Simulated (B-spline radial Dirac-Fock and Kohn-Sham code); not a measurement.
Cross section and asymmetry of the 5d3/2 subshell of Cm⁺

System: curium as Cm⁺ in the configuration [Rn] 5f7 7s2. The computed 5d3/2 threshold is 146.8 eV; without correlation, outer thresholds are uncertain by 1 to 2 eV. With an open shell the threshold is an average over the terms of the final ion.

Method: the independent-particle Dirac-Slater model, thresholds from Dirac-Fock. Computed with a radial atomic solver. Interchannel coupling and autoionising resonances are not included, so magnitudes near threshold are approximate.

**Question.** How do σ and β run from threshold to 400 eV kinetic energy?

**Answer.** The cross section has a minimum of 0.088 Mb near 256 eV kinetic energy, a Cooper minimum, where a dipole matrix element changes sign; it needs a radial node in the bound orbital. Its largest value, 1.48 Mb, lies 7 eV above threshold. β ranges from -0.83 (at 255.8 eV) to 1.61.

```csv
kinetic energy (eV),σ (Mb),β
1.5,1.28,-0.68
1.9,1.30,-0.70
2.3,1.33,-0.71
2.9,1.36,-0.70
3.7,1.40,-0.67
4.6,1.43,-0.62
5.7,1.46,-0.53
7.2,1.48,-0.41
9.0,1.48,-0.26
11.2,1.44,-0.08
14.0,1.37,0.13
17.5,1.26,0.35
21.9,1.13,0.59
27.4,0.980,0.83
34.2,0.815,1.06
42.8,0.651,1.29
53.5,0.498,1.49
66.9,0.362,1.61
83.7,0.253,1.59
104.7,0.174,1.30
130.9,0.124,0.67
163.6,0.0975,-0.15
204.6,0.0883,-0.73
255.8,0.0882,-0.83
319.9,0.0903,-0.64
400.0,0.0905,-0.33
```
